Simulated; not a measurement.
Au(CO)(SH) (CHAuOS) was relaxed with PBE-D4 (def2-TZVP) in these states: charge +1 doublet, neutral singlet. The geometries follow in no particular order.

In the def2 sets Au takes a core potential; there is no spin–orbit coupling.

A:

| atom | x (Å) | y (Å) | z (Å) |
| --- | --- | --- | --- |
| Au1 | 0.026 | -0.117 | 0.214 |
| C2 | -1.871 | -0.406 | -0.272 |
| O3 | -2.952 | -0.569 | -0.552 |
| S4 | 2.201 | 0.172 | 0.843 |
| H5 | 2.595 | 0.920 | -0.233 |

B:

```csv
atom,x (Å),y (Å),z (Å)
Au1,-0.0552,-0.2005,0.1534
C2,-1.2248,-0.4851,-1.3322
O3,-1.9180,-0.6385,-2.2310
S4,1.3142,0.0931,1.9403
H5,1.8837,1.2310,1.4694
```

Question: Judge from the bond lengths which geometry belongs to which state (an estimate).

Answer: A is the charge +1 doublet (Au1–C2 1.979 Å, C2–O3 1.129 Å, Au1–S4 2.283 Å); B is the neutral singlet (Au1–C2 1.912 Å, C2–O3 1.145 Å, Au1–S4 2.270 Å).

Run times: of two timed runs behind this (PBE-D4/def2-TZVP relaxation; inputs of 5 atoms), the shorter took 8.5 s of wall time and the longer 9 s, on 4 threads of Arm Neoverse V2. The hosts were shared, so the times are rough. The program was a development build.
